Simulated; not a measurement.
Results of a calculation; reference values are marked as such.
Excited configurations of Md3+: one electron is placed in a higher orbital outside [Rn] 5f11. The ground configuration is [Rn] 5f12. Level of theory: scalar-relativistic Kohn-Sham, SCAN, spin-polarised, spherical densities, finite nucleus; open shells are filled with parallel spins first (spin-orbit coupling, left out, can overturn this in heavy ions); meta-GGA in the generalised Kohn-Sham scheme; Fermi nuclear charge, rms radius 5.89 fm (estimated from 0.836 A^(1/3) + 0.57 fm) (a radial shooting solver on a logarithmic mesh with Libxc functionals). Excitation = E - E(ground); binding = E(ion) - E, where the ion is the core of charge +4; n* = 4/sqrt(2 binding) in atomic units, and the quantum defect is n - n*.

| outer orbital | excitation (eV) | binding (eV) | n* | quantum defect |
|---|---|---|---|---|
| 6d | 12.571 | 30.863 | 2.656 | 3.344 |
| 6f | 29.704 | 13.730 | 3.982 | 2.018 |
| 7p | 20.801 | 22.633 | 3.101 | 3.899 |
| 7d | 28.298 | 15.136 | 3.792 | 3.208 |
| 7f | 34.487 | 8.947 | 4.933 | 2.067 |

The Delta-SCF ionisation energy is 43.434 eV (NIST Atomic Spectra Database: 40.0 eV, semi-empirical). Self-interaction in the functional shifts the binding energies and quantum defects, so they are the method's values and not measured ones. Open shells are spherical and high-spin; term and fine-structure splittings are not resolved. Spin-orbit splitting is averaged out at the scalar-relativistic level.

Timing: 7 timed runs behind this needed 0.39 to 0.44 s of wall time each (median 0.41 s), on one thread of Arm Neoverse N1. The hosts were shared with other jobs, which can slow a run.
